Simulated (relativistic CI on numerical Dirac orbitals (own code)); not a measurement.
Slater and spin-orbit integrals, Cn¹⁸⁺

Method of calculation: Dirac-Coulomb-Breit CI, KLI orbitals optimised for each configuration, model QED (radiative potential, 1s self-energy scaled to tabulated hydrogen-like ionisation energies up to Z = 110 and extrapolated), unscaled Slater integrals (own radial code, finite nucleus).

Slater integrals F^k, G^k are unscaled and averaged over j, outside the closed core [Xe] 4f14 5d10 6p6; ζ comes from projecting the Hamiltonian with its Breit term on Σ l·s of the shell.

- 5f8 6s2: F^2(5f,5f) = 157460, F^4(5f,5f) = 106490, F^6(5f,5f) = 79828, ζ(5f) = 16637 cm⁻¹; <r>(5f) = 0.6483, <r^2>(5f) = 0.4801 (bohr units).
- 5f10: F^2(5f,5f) = 156120, F^4(5f,5f) = 105510, F^6(5f,5f) = 79052, ζ(5f) = 16251 cm⁻¹; <r>(5f) = 0.6539, <r^2>(5f) = 0.4888 (bohr units).
- 5f9 6s: F^2(5f,5f) = 156790, F^4(5f,5f) = 106000, F^6(5f,5f) = 79441, ζ(5f) = 16443, G^3(5f,6s) = 62200 cm⁻¹; <r>(5f) = 0.6511, <r^2>(5f) = 0.4844, <r>(6s) = 0.8574, <r^2>(6s) = 0.8152 (bohr units).

Averages of the first 7 configurations, taken without configuration mixing, which lowers the lowest level and can move excited configurations by several eV; other configurations of the list can lie among them:

```tsv
Configuration	Parity	States	Average energy above the lowest level (eV)
5f8 6s2	even	3003	24.4
5f10	even	1001	118.6
5f9 6s	odd	4004	70.2
5f7 6s2 7s	odd	6864	209.8
5f9 7s	odd	4004	298.4
5f6 6s2 7s2	even	3003	405.0
5f8 7s2	even	3003	487.7
```

Run time: the calculation behind this took 2.3 s of wall time on one thread (processor not recorded).
